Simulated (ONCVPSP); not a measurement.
## Ra (Z = 88), ONCV: configuration errors across variants

```json
{
 "Element": "radium",
 "Generator": "ONCVPSP 4.0.1",
 "Type": "optimised norm-conserving Vanderbilt (ONCV)",
 "Functional": "LDA (Perdew-Zunger)",
 "Relativity": "scalar-relativistic",
 "Frozen core": "[Xe] 4f14 5d10",
 "Valence charge": "10",
 "Reference configuration": "6s2 6p6 7s2",
 "Partial waves": "6s+7s: rc 2.85 bohr, ncon 4, nbas 8, qcut 3.3 1/bohr, 2 projectors; 6p: rc 3.50 bohr, ncon 4, nbas 8, qcut 3.7 1/bohr, 2 projectors, debl 1.2 Ha; d scattering state at 0.24 Ha: rc 3.25 bohr, ncon 4, nbas 7, qcut 3.4 1/bohr, 2 projectors, debl 3.9 Ha",
 "Local potential": "polynomial inside 1.95 bohr (lpopt 1, dvloc0 0 Ha)",
 "Core correction": "none"
}
```

In the d channel the program set the typed energies aside and used 0.050, 3.950 Ha.

All-electron excitation energies from the reference (eV): (1) 6s2 6p6 7s1 5.646; (2) 6s2 6p6 7s0 16.002; (3) 6s2 6p6 7s1.5 2.255; (4) 6s2 6p6 6d1 7s1 2.009.

Errors AE − PS in meV (a dash: test not solved or not reliable):

```tsv
change	(1)	(2)	(3)	(4)	bound ghosts	GHOST(+) flags above zero
base	-1.1	-4.6	-0.4	-4.2	none	s
all radii scaled by about 0.79 (s 2.24, p 2.76, d 2.56 bohr); local potential polynomial inside 1.54 bohr (lpopt 1, dvloc0 0 Ha)	-0.9	-3.2	-0.4	-3.7	none	s, p, d
all radii scaled by about 0.87 (s 2.48, p 3.04, d 2.84 bohr); local potential polynomial inside 1.70 bohr (lpopt 1, dvloc0 0 Ha)	-1.0	-3.8	-0.4	-4.1	none	s, p
all radii scaled by about 1.05 (s 2.98, p 3.66, d 3.40 bohr); local potential polynomial inside 2.04 bohr (lpopt 1, dvloc0 0 Ha)	-1.1	-4.8	-0.4	-4.0	none	none
all radii scaled by about 1.11 (s 3.16, p 3.88, d 3.60 bohr); local potential polynomial inside 2.16 bohr (lpopt 1, dvloc0 0 Ha)	-1.2	-5.3	-0.4	-3.6	none	none
all radii scaled by about 1.22 (s 3.48, p 4.28, d 3.96 bohr); local potential polynomial inside 2.38 bohr (lpopt 1, dvloc0 0 Ha)	-1.4	-7.1	-0.4	-4.6	none	none
```

Give the same row for: all radii scaled by about 1.32 (s 3.76, p 4.62, d 4.28 bohr); local potential polynomial inside 2.56 bohr (lpopt 1, dvloc0 0 Ha).

-4.4, -12, -1.2, -7.0; bound ghosts: none; GHOST(+) flags above zero: s.

Cost: 7 timed runs behind this needed 4.8 to 6.8 s of wall time each (median 5.8 s), on one thread (processor not recorded).
